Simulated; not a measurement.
Exchange energies: the exact (Fock) value of the Kohn-Sham orbitals and density-functional approximations, in hartree. Species: Hs+ [Rn] 5f14 6d5 7s2; Eu [Xe] 4f7 6s2; Hg [Hg]; W71+ [He] 2s1; O+ [He] 2s2 2p3. Method: non-relativistic Kohn-Sham, exchange-only PBE, spin-polarised, spherical densities, point nucleus; computed with a radial shooting solver on a logarithmic mesh with Libxc functionals. Every spin shell is full or empty, so the densities are truly spherical. Functionals are evaluated on that one density, not self-consistently.

functional	Hs+	Eu	Hg	W71+	O+
exact	-561.048	-230.241	-344.986	-53.0497	-7.87651
LDA	-542.41	-220.58	-331.98	-46.069	-7.0595
PBEsol	-552.09	-225.89	-338.89	-50.072	-7.5312
RPBE	-559.67	-230.05	-344.31	-53.130	-7.8994
PW86	-558.29	-229.93	-343.75	-53.203	-7.9257
OPTX	-573.56	-234.12	-351.61	-52.915	-7.8745
WC	-557.93	-228.88	-342.94	-51.266	-7.6953
G96	-563.67	-231.52	-346.68	-52.957	-7.8729
EV93	-557.75	-229.61	-343.31	-55.201	-8.1023
APBE	-562.04	-231.24	-345.94	-53.122	-7.9235
TPSS	-558.22	-229.73	-343.60	-53.229	-7.9057
SCAN	-560.84	-230.74	-345.25	-52.910	-7.8837
MS2	-557.17	-229.09	-342.77	-53.216	-7.9052
Tao-Mo	-556.38	-228.65	-342.20	-53.274	-7.8972
TASK	-551.94	-225.65	-338.76	-51.987	-7.6746
MVS	-561.13	-230.59	-345.30	-52.804	-7.8588

Cost: 5 timed runs behind this took 0.1 to 0.52 s of wall time each (median 0.39 s), on one thread (processor not recorded).
